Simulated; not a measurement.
Input (RI-MP2/def2-TZVPP): A basis named .json is the Basis Set Exchange file of that set.

Input:
```yaml
crystal:
  periodic: [false, false, false]
  atoms:
    - {symbol: Zn, position_ang: [0.29259555, -0.11009068, -0.18130292]}
    - {symbol: F, position_ang: [-0.68410736, 1.40534720, -0.75680500]}
    - {symbol: F, position_ang: [-0.29121115, -1.03837828, 1.36114807]}
basis:
  gaussian:
    orbitals: def2-TZVPP
    fitting: {mean_field: def2-universal-jkfit, correlation: def2-TZVPP-RIFIT.json}
total_charge: -1
magnetization: {spin_polarized: true, initial_magnetization: 1}
correlation: {method: mp2, electrons: outside_noble_gas}
```

End of the output:

```
integrals: 0.06 GiB planned
418 factors; integrals over basis functions are off by at most 1.6e0 eV
371 factors; integrals over basis functions are off by at most 1.7e2 eV
mean field: 0.32 GiB planned
mean field evaluation 1: about -53791.7461 eV, gradient 9.9e0 eV
mean field evaluation 2: about -53792.5507 eV, gradient 5.4e0 eV
mean field evaluation 4: about -53792.7588 eV, gradient 1.1e0 eV
mean field evaluation 8: about -53792.7916 eV, gradient 3.0e-4 eV
mean field -53792.79163130 eV, -1976.8486303864 hartree, gradient 2.2e-6 eV, S^2 0.752309; 0 other end points of the search recorded, 0 dependent functions left out
11 core orbitals not correlated
reference -53792.79163130 eV, -1976.8486303864 hartree; 14, 13 occupied and 101, 102 virtual orbitals, 371 factors
second order -27.45280596 eV of doubles, -0.00000000 eV of singles
Total energy: -53820.24443726 eV, -1977.8575023974 hartree
```
